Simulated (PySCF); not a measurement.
An unknown is described by computed data only.

Formula: CH15N2OPSi4.

| Item | Value |
| --- | --- |
| NMR, other nuclei | isotropic shieldings of nuclei other than C and H, by class: 223 (1 N), 239 (1 N), 282 (1 O), 357 (1 Si), 386 (1 Si), 391 (2 Si), 577 (1 P) ppm [GIAO CAM-B3LYP/pcSseg-1] |
| Triplet | lowest triplet excitation (Tamm–Dancoff): 5.33 eV [TDA PBE0/def2-SVPD] |
| Dipole | 1.75 D [PBE0/def2-SVPD] |
| Polarisability | 160.5 au [PBE0/def2-SVPD] |
| Valence photoelectron | vertical ionisation energy: 8.42 eV [ΔSCF PBE0/def2-SVPD] |
| 1H NMR | chemical shifts (computed TMS as zero) by class: 4.87 (3 H), 4.58 (6 H), 2.50 (3 H), 1.58 (2 H), 0.39 (1 H) ppm [GIAO CAM-B3LYP/pcSseg-1] |
| UV, first state | lowest singlet excitation: 5.68 eV (218 nm, f = 0.004) [TDDFT PBE0/def2-SVPD] |
| Rotational structure | rotational constants A, B, C: 0.666, 0.616, 0.557 GHz [PBE0-D3(BJ)/def2-SVP] |
| UV, strongest line | among the 10 lowest singlet transitions: S6 at 6.53 eV (190 nm, f = 0.059) [TDDFT PBE0/def2-SVPD] |
| 13C NMR | chemical shifts (computed TMS as zero) by class: 28.5 (1 C) ppm [GIAO CAM-B3LYP/pcSseg-1] |

Gas-phase values; electronic properties from PySCF, density fitting. Levels stand in brackets. One conformer (not necessarily the lowest) at the PBE0-D3(BJ)/def2-SVP geometry, without solvent, vibrations or thermal averaging. Each NMR value is the plain mean over a class of atoms that symmetry, rotation or inversion makes alike.

**Question.** What is the compound? Reason from the data.

**Answer.** Numbering: `[CH3:1][NH:2][Si@:3]([PH2:4])([O:5][SiH3:6])[N:7]([SiH3:8])[SiH3:9]`. The one carbon: N-methyl carbon [C1] (28.5 ppm). Hydrogen classes from least to most shielded: 3 H on an oxygen-bound silicon, Si6 (4.87 ppm), 6 H on 2 SiH3 silicons, Si8/Si9 (4.58 ppm), 3 H on an N-methyl carbon, C1 (2.50 ppm), 2 H on a three-coordinate phosphorus, P4 (1.58 ppm), 1 H on a silicon-bound nitrogen, N2 (0.39 ppm). The other shieldings belong to: 223 ppm, silicon-bound nitrogen [N2]; 239 ppm, nitrogen bridging silicon atoms [N7]; 282 ppm, siloxane oxygen [O5]; 357 ppm, oxygen-bound silicon [Si3]; 386 ppm, oxygen-bound silicon [Si6]; 391 ppm, SiH3 silicon [Si8/Si9]; 577 ppm, three-coordinate phosphorus [P4]. The first electron is taken from the HOMO, whose largest Löwdin shares are 0.38 on the silicon-bound nitrogen, 0.27 on the three-coordinate phosphorus, 0.07 on the N-methyl carbon and 0.06 on an oxygen-bound silicon. The optimised geometry has point group C1 and is an asymmetric top. Structure: `CN[Si@](P)(O[SiH3])N([SiH3])[SiH3]`. The assignments are read from this structure; whether some other isomer fits the data as well wasn't checked. The mirror image fits equally.

Conformer computed: `[CH3:1][NH:2][Si@:3]([PH2:4])([O:5][SiH3:6])[N:7]([SiH3:8])[SiH3:9]`: C1–N2–Si3–P4 -47°, N2–Si3–O5–Si6 -147°, N2–Si3–N7–Si8 29°, H–P4–Si3–N2 -49°, H–P4–Si3–N2 45°.

Wall time of the runs with 24 atoms in the input: CAM-B3LYP/pcSseg-1 NMR shielding, 2.2 min; PBE0-D3(BJ)/def2-SVP geometry optimisation, 14 min; TDDFT PBE0/def2-SVPD, 17 min. They ran on one thread of Intel Xeon Platinum 8488C. The times give a sense of scale, and aren't a controlled comparison. The hosts were shared with other jobs.
